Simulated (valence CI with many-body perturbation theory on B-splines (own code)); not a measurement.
# Cn⁸¹⁺: electric-dipole lines

Method: configuration interaction combined with many-body perturbation theory (CI+MBPT): three valence electrons over a frozen Dirac-Fock core [Ar] 3d10, a basis of 11 s, 11 p, 9 d, 7 f, 5 g, 2 h, 1 i functions for each j, with the one-electron correlation potential Σ1 (screened to all orders), the two-electron term Σ2, the three-electron term Σ3, Breit, model QED; selected single and double excitations, second order for the rest (own B-spline code, finite nucleus).

No measured spectrum was set against this ion. As an estimate, large intervals hold to a few tenths of a per cent, small ones and those within an open d or f shell to about a per cent. The start configuration was taken from a lighter ion of the sequence.

Lines 51 to 100 of 269 in falling wavelength, among levels below 2837.0 eV, chosen from the strongest by gf and those to the six lowest levels. Wavelengths and rates use the calculated energies. Electric multipoles are in the length gauge, E1 and E2 with the static RPA response of the core. Weak lines are less certain than strong ones. Lines between different terms over intervals too small for the method are left out, as are lines whose strength nearly cancels. The highest levels of a list are the least certain.

Levels are named by their leading jj configuration (3d3/2^4 stands for four electrons in 3d with j = 3/2), which in mixed levels can hold well under half, so a name can repeat and another be missing. Letters in brackets count levels of one name in rising energy.

```tsv
λ vac (nm)	Upper	Lower	A (s⁻¹)	log gf	Branch %
5.404	(4p1/2 4p3/2 4d5/2) J=7/2 [b]	(4s 4p3/2 4d5/2) J=7/2 [a]	4.56e+10	-0.80	0.2
5.404	(4p1/2^2 4p3/2) J=3/2	(4s 4p1/2 4p3/2) J=5/2	1.73e+11	-0.52	1.2
5.378	(4p1/2 4p3/2^2) J=5/2	(4s 4p3/2^2) J=5/2	8.32e+10	-0.66	0.3
5.329	(4p1/2 4p3/2 4d5/2) J=9/2	(4s 4p3/2 4d5/2) J=9/2	7.78e+10	-0.48	0.5
5.323	(4p1/2 4p3/2 4d3/2) J=5/2 [b]	(4s 4p3/2 4d3/2) J=7/2	1.30e+11	-0.48	0.2
5.199	(4p1/2 4p3/2 4d3/2) J=3/2 [b]	(4s 4p3/2 4d3/2) J=5/2 [a]	8.32e+10	-0.87	0.1
5.159	(4p1/2^2 4d3/2) J=3/2	(4s 4p1/2 4d3/2) J=3/2 [a]	5.34e+10	-1.07	12.5
5.047	(4p1/2^2 4p3/2) J=3/2	(4s 4p1/2 4p3/2) J=3/2 [a]	4.50e+10	-1.16	0.3
4.823	(4s 4p1/2 4d3/2) J=3/2 [a]	(4s 4p1/2 4p3/2) J=3/2 [b]	5.75e+10	-1.10	3.9
4.539	(4s 4p1/2 4d3/2) J=5/2	(4s 4p1/2 4p3/2) J=3/2 [b]	1.74e+10	-1.49	12.3
4.521	(4p1/2 4p3/2 4d3/2) J=5/2 [a]	(4p1/2 4p3/2^2) J=5/2	8.11e+10	-0.83	0.4
4.484	(4s 4p1/2 4d3/2) J=3/2 [a]	(4s 4p1/2 4p3/2) J=5/2	1.99e+10	-1.62	1.4
4.314	(4p1/2^2 4d3/2) J=3/2	(4p1/2^2 4p3/2) J=3/2	1.00e+11	-0.95	23.4
4.237	(4s 4p1/2 4d3/2) J=5/2	(4s 4p1/2 4p3/2) J=5/2	7.04e+10	-0.94	49.7
4.235	(4s 4p1/2 4d3/2) J=3/2 [a]	(4s 4p1/2 4p3/2) J=3/2 [a]	1.96e+10	-1.68	1.3
4.182	(4s 4p1/2 4d3/2) J=1/2	(4s 4p1/2 4p3/2) J=3/2 [b]	7.10e+09	-2.43	0.0
4.111	(4s 4p1/2 4d3/2) J=3/2 [b]	(4s 4p1/2 4p3/2) J=3/2 [b]	1.30e+10	-1.88	0.0
4.017	(4s^2 4d3/2) J=3/2	(4s^2 4p3/2) J=3/2	4.18e+10	-1.39	0.1
4.014	(4s 4p1/2 4d3/2) J=5/2	(4s 4p1/2 4p3/2) J=3/2 [a]	1.37e+09	-2.70	1.0
3.862	(4s 4p1/2 4d3/2) J=3/2 [b]	(4s 4p1/2 4p3/2) J=5/2	8.46e+08	-3.12	0.0
3.733	(4s 4p1/2 4d3/2) J=1/2	(4s 4p1/2 4p3/2) J=3/2 [a]	1.98e+10	-2.08	0.0
3.676	(4s 4p1/2 4d3/2) J=3/2 [b]	(4s 4p1/2 4p3/2) J=3/2 [a]	3.88e+10	-1.50	0.1
3.454	(4s 4p1/2 4f7/2) J=7/2 [b]	(4s 4p1/2 4d5/2) J=5/2 [b]	6.16e+11	-0.05	79.4
3.451	(4s 4p1/2 4f7/2) J=5/2	(4s 4p1/2 4d5/2) J=3/2	7.49e+11	-0.10	76.1
3.427	(4s 4p1/2 4f7/2) J=5/2	(4s 4p1/2 4d5/2) J=5/2 [b]	1.20e+11	-0.90	12.2
3.415	(4s^2 4f7/2) J=7/2	(4s^2 4d5/2) J=5/2	7.79e+11	0.04	99.6
3.411	(4p1/2^2 4f7/2) J=7/2	(4p1/2^2 4d5/2) J=5/2	5.85e+11	-0.09	61.7
3.407	(4s 4p1/2 4f7/2) J=7/2 [a]	(4s 4p1/2 4d5/2) J=5/2 [a]	6.95e+11	-0.01	97.0
3.400	(4s 4p1/2 4f7/2) J=9/2	(4s 4p1/2 4d5/2) J=7/2	5.85e+11	0.01	88.1
3.360	(4s 4p1/2 4f7/2) J=7/2 [b]	(4s 4p1/2 4d5/2) J=7/2	9.00e+10	-0.91	11.6
2.791	(4s 4p1/2 4d5/2) J=5/2 [a]	(4s 4p1/2 4p3/2) J=3/2 [b]	2.41e+10	-1.77	1.1
2.755	(4s 4p3/2 4d5/2) J=3/2 [a]	(4s 4p3/2^2) J=3/2	8.99e+11	-0.39	14.4
2.724	(4s 4p3/2 4d5/2) J=3/2 [a]	(4s 4p3/2^2) J=1/2	2.73e+11	-0.92	4.4
2.674	(4s 4p1/2 4d5/2) J=5/2 [a]	(4s 4p1/2 4p3/2) J=5/2	6.45e+10	-1.38	2.8
2.670	(4p1/2 4p3/2 4d5/2) J=5/2 [a]	(4p1/2 4p3/2^2) J=5/2	1.14e+12	-0.13	5.3
2.669	(4p1/2 4p3/2 4d5/2) J=3/2	(4p1/2 4p3/2^2) J=3/2	1.21e+12	-0.29	5.3
2.657	(4p1/2 4p3/2 4d5/2) J=5/2 [a]	(4p1/2 4p3/2^2) J=3/2	1.27e+11	-1.09	0.6
2.655	(4s 4p1/2 4d5/2) J=3/2	(4s 4p1/2 4p3/2) J=1/2	1.70e+12	-0.14	49.8
2.651	(4s 4p1/2 4d5/2) J=5/2 [b]	(4s 4p1/2 4p3/2) J=3/2 [b]	1.71e+12	0.03	77.0
2.644	(4s 4p1/2 4f5/2) J=5/2 [b]	(4s 4p1/2 4d3/2) J=3/2 [b]	1.08e+12	-0.17	67.7
2.640	(4s 4p1/2 4f5/2) J=3/2	(4s 4p1/2 4d3/2) J=3/2 [b]	3.10e+11	-0.89	16.2
2.637	(4s 4p1/2 4d5/2) J=3/2	(4s 4p1/2 4p3/2) J=3/2 [b]	4.93e+11	-0.69	14.4
2.624	(4p1/2^2 4d5/2) J=5/2	(4p1/2^2 4p3/2) J=3/2	1.89e+12	0.07	84.9
2.620	(4s 4p3/2 4d5/2) J=5/2 [a]	(4s 4p3/2^2) J=5/2	1.66e+12	0.01	21.9
2.614	(4s 4p3/2 4d5/2) J=1/2	(4s 4p3/2^2) J=1/2	2.46e+12	-0.30	67.4
2.612	(4s 4p1/2 4f5/2) J=3/2	(4s 4p1/2 4d3/2) J=1/2	1.17e+12	-0.32	61.0
2.606	(4s 4p3/2 4d5/2) J=3/2 [b]	(4s 4p3/2^2) J=3/2	3.38e+11	-0.86	1.0
2.604	(4s^2 4f5/2) J=5/2	(4s^2 4d3/2) J=3/2	1.36e+12	-0.08	91.3
2.599	(4s 4p1/2 4d5/2) J=7/2	(4s 4p1/2 4p3/2) J=5/2	1.96e+12	0.20	97.1
2.592	(4s^2 4d5/2) J=5/2	(4s^2 4p3/2) J=3/2	2.36e+12	0.15	100.0
```

**Question.** How does gf follow from A for the line at 2.614 nm?

**Answer.** gf = 1.4992 × (2J+1)_upper × A / σ², with σ = 3825299 cm⁻¹ and 2J+1 = 2: gf = 0.503.

Cost: the calculation behind this took 3.1 min of wall time on one thread of Intel Xeon Platinum 8488C (Sapphire Rapids). The host was shared with other jobs.
